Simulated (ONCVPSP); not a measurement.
Os: what ONCVPSP 4.0.1 does with a changed input

Command:

```bash
oncvpsp.x < Os.dat > Os.out
```

Input:

```
# ATOM AND REFERENCE CONFIGURATION
# atsym  z   nc   nv     iexc    psfile
  Os 76.00   10    4  -116133      upf
#
#   n    l    f
    1    0    2.00
    2    0    2.00
    2    1    6.00
    3    0    2.00
    3    1    6.00
    3    2   10.00
    4    0    2.00
    4    1    6.00
    4    2   10.00
    4    3   14.00
    5    0    2.00
    5    1    6.00
    5    2    6.00
    6    0    2.00
#
# PSEUDOPOTENTIAL AND OPTIMIZATION
# lmax
    2
#
#   l,   rc,      ep,       ncon, nbas, qcut
    0    1.60    0.00    4    8    8.10
    1    1.25    0.00    4    6    6.50
    2    2.55    0.00    4    9    6.70
    3    2.10    0.37    4    8    4.80
#
# LOCAL POTENTIAL
# lloc, lpopt,  rc(5),   dvloc0
    4    5    1.00    3.00
#
# VANDERBILT-KLEINMAN-BYLANDER PROJECTORs
# l, nproj, debl
    0    2    3.00
    1    1    3.40
    2    2    2.10
    3    1    2.10
#
# MODEL CORE CHARGE
# icmod, fcfact, rcfact
    3    5.75    1.70
#
# LOG DERIVATIVE ANALYSIS
# epsh1, epsh2, depsh
   -5.00    5.00    0.04
#
# OUTPUT GRID
# rlmax, drl
    6.00    0.01
#
# TEST CONFIGURATIONS
# ncnf
    4
# nvcnf
#   n    l    f
    4
    5    0    2.00
    5    1    6.00
    5    2    6.00
    6    0    1.00
#
    4
    5    0    2.00
    5    1    6.00
    5    2    6.00
    6    0    0.00
#
    4
    5    0    2.00
    5    1    6.00
    5    2    5.00
    6    0    0.00
#
    5
    5    0    2.00
    5    1    6.00
    5    2    6.00
    6    0    1.00
    6    1    1.00
#
```

This is an input that runs to its end, with one change: lmax lowered by one with the lists unchanged. The unchanged file is no sound one. Note: no bound ghost flagged; GHOST(+) flagged for s at 90.9 eV.

Problem. How does the run end?

Solution. The program refuses the input: "Read ERROR, input data file line 29".

```
ONCVPSP  (Optimized Norm-Conservinng Vanderbilt PSeudopotential)
scalar-relativistic version 4.0.1

Read ERROR, input data file line  29
Program will stop
```
